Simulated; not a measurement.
Reactions of CH5AlFNO, SMILES `C[NH][Al]([OH])[F]`.

Computed with an electronic-structure code on PBE0-D4/def2-TZVP structures; ΔE is electronic, products minus reactants. CCSD(T)/CBS adds triple-zeta CCSD(T) − MP2 to the extrapolated MP2 energy (def2 sets, frozen cores). This one scheme is used for every species. Double bonds are as drawn, so ΔE can hold a change between cis and trans. Triplets are unrestricted, without spin–orbit coupling. Scalar relativity is left out up to krypton. One conformer a species, not always the lowest.

(1) Order these by ΔE at CCSD(T)/CBS, lowest first. (An estimate is asked.)
A. `C[NH][Al]([OH])[F]` + `C#[C][ZnH]` → `[OH][Al]([F])[ZnH]` + `C#CNC`
B. `C[NH][Al]([OH])[F]` + `CCB(O)O` → `CCB(O)OC` + `[NH2][Al]([OH])[F]`
C. `C[NH][Al]([OH])[F]` + `C=C/C=C\F` → `C[NH][AlH][OH]` + `C=C(F)/C=C/F`
D. `C[NH][Al]([OH])[F]` + CH₃OH → `C[O][Al]([OH])[F]` + CH₃NH₂
E. `C[NH][Al]([OH])[F]` + NH₃ → `C[NH][Al]([NH2])[OH]` + H–F
F. `C[NH][Al]([OH])[F]` → `[CH2]` (triplet) + `[NH2][Al]([OH])[F]`
G. `C[NH][Al]([OH])[F]` + HCl → `[OH][Al]([F])[Cl]` + CH₃NH₂
H. `C[NH][Al]([OH])[F]` + `CBCC` → `C[CH2][Al]([OH])[F]` + `CBNC`

Largest T1 diagnostic: 0.016, for `C#[C][ZnH]`.

## Answers

(1) G (-67.8 kJ/mol), H (-55.8 kJ/mol), D (-39.5 kJ/mol), B (+14.4 kJ/mol), E (+104.1 kJ/mol), A (+149.4 kJ/mol), C (+260.5 kJ/mol), F (+393.8 kJ/mol).

Wall times of runs on species here (2 to 15 atoms): PBE0-D4/def2-TZVP relaxation (22 runs), 0.65 to 76 s each on 2 to 4 threads, plus one NVIDIA H100 GPU for one of the runs; PBE0-D4/def2-TZVP vibrational analysis (17 runs), 1.2 s to 4.5 min each on 2 to 4 threads. They ran on various AMD EPYC, Arm Neoverse and Intel Xeon processors (where recorded). Some hosts and some GPUs were shared with other jobs. The program was a development build.
